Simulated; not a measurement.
Species: Be3+. Configuration: 1s1.

Method: Dirac Kohn-Sham, BLYP, spin-unpolarised, spherical densities, point nucleus; computed with a radial shooting solver on a logarithmic mesh with Libxc functionals.

Energy parts (Ry):
| part | energy |
|---|---|
| total | -15.60192 |
| kinetic | 15.57734 |
| electron-nucleus | -31.57438 |
| Hartree | 2.45335 |
| exchange-correlation | -2.05823 |

Orbitals (lengths in bohr, moments of r in powers of bohr; r(max) is where P^2 peaks):
orbital,occ.,eigenvalue (Ry),r(max)
1s1/2,1,-13.70134,0.2513

The highest occupied level is 1s1/2 at -186.42 eV. Summed over all electrons, <r^2> = 0.1975 bohr^2, which gives a Langevin (diamagnetic) susceptibility term of -0.156 x 10^-6 cm^3/mol. For comparison, the ionisation energy in NIST's Atomic Spectra Database is 217.72 eV (theoretical). In exact Kohn-Sham theory the highest level is minus the ionisation energy, but local and semilocal functionals leave it too shallow, through self-interaction and a potential that decays too fast; potentials with the right tail come closer.

Beside tabulated values, note that spin-unpolarised runs miss the spin-polarisation part of the exchange energy of open shells.

The calculation behind this took 0.02 s (wall time) on one thread (processor not recorded).
